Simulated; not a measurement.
`C/C(Br)=C\F` and `C/C(Br)=[CH]\[AlH2]` differ in one atom or group.

PBE0-D4/def2-TZVP geometries, multiplicity 1.

Scalar relativity is left out up to krypton.

```
                                      property  `C/C(Br)=C\F`
             HOMO energy (PBE/def2-TZVPP) / eV          -5.89
            HOMO energy (PBE0/def2-TZVPP) / eV          -7.10
            LUMO energy (PBE0/def2-TZVPP) / eV           0.01
         HOMO–LUMO gap (B3LYP/def2-TZVPP) / eV           6.61
           HOMO–LUMO gap (PBE/def2-TZVPP) / eV           4.84
size of the dipole moment (PBE/def2-TZVPP) / D           0.56
```

What does the change do to each property? (Best estimate.)

Computed: 
```
                                      property  `C/C(Br)=[CH]\[AlH2]`  shift
             HOMO energy (PBE/def2-TZVPP) / eV                  -6.35  -0.46
            HOMO energy (PBE0/def2-TZVPP) / eV                  -7.43  -0.33
            LUMO energy (PBE0/def2-TZVPP) / eV                  -1.93  -1.94
         HOMO–LUMO gap (B3LYP/def2-TZVPP) / eV                   5.08  -1.53
           HOMO–LUMO gap (PBE/def2-TZVPP) / eV                   3.66  -1.18
size of the dipole moment (PBE/def2-TZVPP) / D                   1.03   0.47
```

With PBE0 the HOMO falls by 0.33 eV and the LUMO falls by 1.94 eV, so the gap narrows by about 1.61 eV. PBE moves the HOMO by -0.46 eV and ωB97M-V by -0.28 eV. Dipoles are sizes alone; their direction can turn.

B3LYP here is the variant with VWN-RPA as its local correlation; programs differ in this.

Spin–orbit coupling is left out; it splits and shifts lone-pair levels of the heavy atoms by tenths of an eV.

Positive LUMOs are unbound, so they and the gaps depend on the basis.

Wall times of runs on species here (9 to 11 atoms): PBE0-D4/def2-TZVPP single point (2 runs), 2.9 to 4.1 s each; B97M-V/def2-TZVPP single point, 10 s; wB97M-V/def2-TZVPP single point (2 runs), 11 to 17 s each; PBE0-D4/def2-TZVP relaxation (2 runs), 24 to 45 s each; PBE0-D4/def2-TZVP vibrational analysis, 2.5 min. They ran on 4 threads of Arm Neoverse V1 (where recorded). Some hosts were shared with other jobs. The program was a development build.
